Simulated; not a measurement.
Molecule: trichloro(ethyl)silane, C₂H₅Cl₃Si, charge 0, multiplicity 1. SMILES: CC[Si](Cl)(Cl)Cl

Atoms: C1, C2, Si3, Cl4, Cl5, Cl6, H7, H8, H9, H10, H11. Bonds: C1-C2, C1-H7, C1-H8, C1-H9, C2-Si3, C2-H10, C2-H11, Si3-Cl4, Si3-Cl5, Si3-Cl6.

Optimised bond lengths (Å) and angles (degrees) at several levels: HF/def2-TZVP with the program; PBE/def2-TZVP with the program; r2SCAN/def2-TZVP with the program; PBE0/def2-TZVP with the program; wB97X-V/def2-TZVP with the program.

| coordinate | HF/def2-TZVP | PBE/def2-TZVP | r2SCAN/def2-TZVP | PBE0/def2-TZVP | wB97X-V/def2-TZVP |
|---|---|---|---|---|---|
| C1-C2 | 1.533 | 1.534 | 1.531 | 1.526 | 1.534 |
| C1-H7 | 1.083 | 1.099 | 1.092 | 1.092 | 1.093 |
| C2-Si3 | 1.856 | 1.865 | 1.851 | 1.851 | 1.850 |
| C2-H10 | 1.087 | 1.103 | 1.096 | 1.096 | 1.097 |
| Si3-Cl4 | 2.042 | 2.058 | 2.043 | 2.041 | 2.038 |
| Si3-Cl5 | 2.043 | 2.060 | 2.045 | 2.042 | 2.040 |
| C2-C1-H7 | 110.3 | 110.6 | 110.6 | 110.7 | 110.7 |
| C2-C1-H8 | 111.4 | 111.5 | 111.3 | 111.4 | 111.3 |
| H7-C1-H8 | 107.8 | 107.7 | 107.8 | 107.7 | 107.8 |
| H8-C1-H9 | 108.0 | 107.8 | 107.8 | 107.7 | 107.8 |
| C1-C2-Si3 | 115.8 | 114.8 | 114.3 | 114.7 | 114.1 |
